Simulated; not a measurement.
Program: an electronic-structure code.

Input:

```yaml
crystal:
  periodic: [false, false, false]
  atoms:
    - { symbol: B, position_ang: [1.917017, -1.42108, 1.550383] }
    - { symbol: "N", position_ang: [1.365385, -1.036696, 0.319721] }
    - { symbol: C, position_ang: [1.892968, -1.601308, -0.962657] }
    - { symbol: B, position_ang: [0.264963, -0.068846, 0.211614] }
    - { symbol: O, position_ang: [-0.180539, 0.262539, -1.002858] }
    - { symbol: Al, position_ang: [-1.461222, 1.356844, -1.317175] }
    - { symbol: Si, position_ang: [-2.857657, 2.075952, 0.344335] }
    - { symbol: H, position_ang: [2.801341, -2.188975, 1.578913] }
    - { symbol: H, position_ang: [1.481668, -0.960765, 2.53361] }
    - { symbol: H, position_ang: [1.110895, -2.18147, -1.479332] }
    - { symbol: H, position_ang: [2.7482, -2.258946, -0.754306] }
    - { symbol: H, position_ang: [2.213996, -0.790334, -1.636223] }
    - { symbol: H, position_ang: [-0.155633, 0.363112, 1.222811] }
    - { symbol: H, position_ang: [-1.540572, 1.712832, -2.768483] }
    - { symbol: H, position_ang: [-3.547291, 3.293199, -0.025475] }
    - { symbol: H, position_ang: [-3.886898, 1.09826, 0.629271] }
    - { symbol: H, position_ang: [-2.185622, 2.345182, 1.596251] }
basis:
  gaussian: { orbitals: STO-3G }
hamiltonian:
  xc: pbe0
  dispersion: d4
md:
  timestep: 0.5
  n_steps: 25
  ensemble: nvt_langevin
  temperature: 1000.0
  initial_velocities: maxwell_boltzmann
  seed: 358869
  masses: [{ species: H, mass: 2.014 }]
  temperature_schedule: [{ n_steps: 500, end_temperature: 100.0 }]
scf:
  lower_state_search: "off"
```

Launched with:

```bash
$ dft run input.yaml --threads 1 --pin off --max-ram 2048MiB --backend cpu --events-out ev --progress --plain --runs-dir out
```

Task: What happens when this is run?

Result: The program refused the input.

```
Error: invalid value for `md.temperature_schedule`: takes 500 steps (the sum of its n_steps), more than the run's md.n_steps: 25 — raise that, or shorten the schedule
```

The PBE0-D4/STO-3G dynamics run behind this (17 atoms in its input) lasted 0.03 s of wall time on one thread of Arm Neoverse V1. The host was shared, and the program was a development build.
